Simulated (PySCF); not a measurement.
Field gradients from PBE0/pcSseg-1 densities (PySCF, non-relativistic) at GFN2-xTB geometries, isolated species, one conformer each; χzz is the principal value of largest magnitude, with Q(14N) = 0.02044 b, Q(35Cl) = −0.0817 b, Q(17O) = −0.0256 b. GFN2-xTB bond lengths can be off by several hundredths of an ångström, more for odd bonds, and the gradients follow them. A larger basis could move these couplings by a tenth or more.

These 14N couplings (χzz in MHz, η) are listed in rising order: (-6.335, 0.21); (-5.951, 0.09); (-5.572, 0.40); (-5.181, 0.25); (-4.491, 0.80). Assign them to: N9 (pyridine-type nitrogen) in `[H]/[N:1]=[CH:2]/[C@@H:3]([F:4])[c:5]1[cH:6][cH:7][cH:8][n:9][cH:10]1`; N7 (pyridine-type nitrogen) in `[CH:1]#[C:2][c:3]1[cH:4][c:5]([F:6])[n:7][n:8]1[CH2:9][CH3:10]`; the imine nitrogen of `C/N=C1/CC=C1F`; N8 (pyridine-type nitrogen) in `[CH3:1][c:2]1[cH:3][c:4]([S:5][SiH3:6])[cH:7][n:8][n:9]1`; N6 (pyridine-type nitrogen) in `[CH2:1]=[CH:2][c:3]1[cH:4][n:5][n:6][c:7]([CH3:8])[c:9]1[F:10]`.

-6.335 MHz, η 0.21: N8 (pyridine-type nitrogen) in `[CH3:1][c:2]1[cH:3][c:4]([S:5][SiH3:6])[cH:7][n:8][n:9]1`; -5.951 MHz, η 0.09: N6 (pyridine-type nitrogen) in `[CH2:1]=[CH:2][c:3]1[cH:4][n:5][n:6][c:7]([CH3:8])[c:9]1[F:10]`; -5.572 MHz, η 0.40: N9 (pyridine-type nitrogen) in `[H]/[N:1]=[CH:2]/[C@@H:3]([F:4])[c:5]1[cH:6][cH:7][cH:8][n:9][cH:10]1`; -5.181 MHz, η 0.25: the imine nitrogen of `C/N=C1/CC=C1F`; -4.491 MHz, η 0.80: N7 (pyridine-type nitrogen) in `[CH:1]#[C:2][c:3]1[cH:4][c:5]([F:6])[n:7][n:8]1[CH2:9][CH3:10]`.

These 35Cl couplings (χzz in MHz, η) are listed in rising order: (-74.76, 0.08); (-69.09, 0.01); (-39.88, 0.04); (-36.81, 0.07). Assign them to: the aryl chlorine of `C=Cc1cc(Cl)cc(SC)c1`; the silicon-bound chlorine of `CC1=C[SiH2][C@H]1CC[SiH2]Cl`; the silicon-bound chlorine of `[SiH3]C[Si@H](Cl)O[SiH3]`; the alkyl chlorine of `C=C(CCCl)CC(=O)[O-]`.

-74.76 MHz, η 0.08: the aryl chlorine of `C=Cc1cc(Cl)cc(SC)c1`; -69.09 MHz, η 0.01: the alkyl chlorine of `C=C(CCCl)CC(=O)[O-]`; -39.88 MHz, η 0.04: the silicon-bound chlorine of `CC1=C[SiH2][C@H]1CC[SiH2]Cl`; -36.81 MHz, η 0.07: the silicon-bound chlorine of `[SiH3]C[Si@H](Cl)O[SiH3]`.

Question: Rank these 17O sites by the size of the quadrupole coupling, smallest first.
A. The furan-type oxygen of `Cc1nnc(C(C)(C)C)o1`
B. The siloxane oxygen of `[SiH3][SiH2]O[SiH2]CCl`
C. O8 (carboxylate oxygen) in `[CH2:1]=[C:2]([CH2:3][CH2:4][Cl:5])[CH2:6][C:7](=[O:8])[O-:9]`
D. The amide oxygen of `CCC(=O)N(C)CCC#N`
E. The siloxane oxygen of `C[Si@H]([SiH3])O[SiH2]Cl`

Answer: E (6.558 MHz), B (6.953 MHz), A (8.034 MHz), C (8.608 MHz), D (9.635 MHz).

All sites together:

| nucleus | site | Vzz (au) | η | χzz (MHz) |
| --- | --- | --- | --- | --- |
| 14N | N9 (pyridine-type nitrogen) in [H]/[N:1]=[CH:2]/[C@@H:3]([F:4])[c:5]1[cH:6][cH:7][cH:8][n:9][cH:10]1 | -1.160 | 0.40 | -5.572 |
| 14N | N7 (pyridine-type nitrogen) in [CH:1]#[C:2][c:3]1[cH:4][c:5]([F:6])[n:7][n:8]1[CH2:9][CH3:10] | -0.935 | 0.80 | -4.491 |
| 14N | the imine nitrogen of C/N=C1/CC=C1F | -1.079 | 0.25 | -5.181 |
| 14N | N8 (pyridine-type nitrogen) in [CH3:1][c:2]1[cH:3][c:4]([S:5][SiH3:6])[cH:7][n:8][n:9]1 | -1.319 | 0.21 | -6.335 |
| 14N | N6 (pyridine-type nitrogen) in [CH2:1]=[CH:2][c:3]1[cH:4][n:5][n:6][c:7]([CH3:8])[c:9]1[F:10] | -1.239 | 0.09 | -5.951 |
| 35Cl | the aryl chlorine of C=Cc1cc(Cl)cc(SC)c1 | 3.894 | 0.08 | -74.76 |
| 35Cl | the silicon-bound chlorine of CC1=C[SiH2][C@H]1CC[SiH2]Cl | 2.078 | 0.04 | -39.88 |
| 35Cl | the silicon-bound chlorine of [SiH3]C[Si@H](Cl)O[SiH3] | 1.918 | 0.07 | -36.81 |
| 35Cl | the alkyl chlorine of C=C(CCCl)CC(=O)[O-] | 3.599 | 0.01 | -69.09 |
| 17O | the siloxane oxygen of C[Si@H]([SiH3])O[SiH2]Cl | 1.090 | 0.18 | -6.558 |
| 17O | the amide oxygen of CCC(=O)N(C)CCC#N | -1.602 | 0.03 | 9.635 |
| 17O | O8 (carboxylate oxygen) in [CH2:1]=[C:2]([CH2:3][CH2:4][Cl:5])[CH2:6][C:7](=[O:8])[O-:9] | -1.431 | 0.27 | 8.608 |
| 17O | the siloxane oxygen of [SiH3][SiH2]O[SiH2]CCl | 1.156 | 0.11 | -6.953 |
| 17O | the furan-type oxygen of Cc1nnc(C(C)(C)C)o1 | 1.336 | 0.08 | -8.034 |

Timing: 13 timed runs behind this (PBE0/pcSseg-1 NMR shielding; inputs of 13 to 22 atoms) needed 25 s to 2.4 min of wall time each (median 61 s), on one thread of various AMD EPYC, Arm Neoverse and Intel Xeon processors (where recorded). Some hosts were shared with other jobs.
